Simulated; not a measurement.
The americium ion Am8+ is in [Rn] 5f(5/2: 1, 7/2: 0). All-electron calculation, Dirac Kohn-Sham, relativistic LDA (MacDonald-Vosko exchange, VWN5 correlation), spin-unpolarised, spherical densities, finite nucleus; Fermi nuclear charge, rms radius of each element as measured or else 0.836 A^(1/3) + 0.57 fm. Program: a radial shooting solver on a logarithmic mesh with Libxc functionals. Sub-shells are occupied by j as written (lower j first in brackets). One electron is removed from 5f5/2, 6p1/2, 6s1/2, 6p3/2 in turn, with full relaxation. Which removal costs least, and what does each cost?

Answer. 6p3/2 126.63 eV; 5f5/2 127.66 eV; 6p1/2 143.41 eV; 6s1/2 166.80 eV. The 6p3/2 electron leaves first.

Cost: 5 timed runs behind this took 0.18 to 0.19 s of wall time each (median 0.19 s), on one thread (processor not recorded).
